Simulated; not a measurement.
Q: Species: Cm82+. Configuration: [Ne] 3s2 3p2. All-electron calculation, Dirac Kohn-Sham, exchange-only LDA, spin-unpolarised, spherical densities, finite nucleus; open shells fill j = l - 1/2 first; Fermi nuclear charge, rms radius 5.8153 fm. Program: a radial shooting solver on a logarithmic mesh with Libxc functionals.

Spin-orbit splittings of the eigenvalues, e(l+1/2) - e(l-1/2), with zeta = 2 splitting/(2l+1) and mean radii in bohr:

shell  occ.  splitting (eV)  zeta (eV)  <r> j=l-1/2  <r> j=l+1/2
2p        6            4842       3228      0.04209      0.05255
3p        2               ?          ?       0.1198       0.1355

Estimate the 3p splitting.

A: 1327 eV (zeta = 884.6 eV).

Time and hardware: the run behind this took 0.04 s on one thread (processor not recorded).
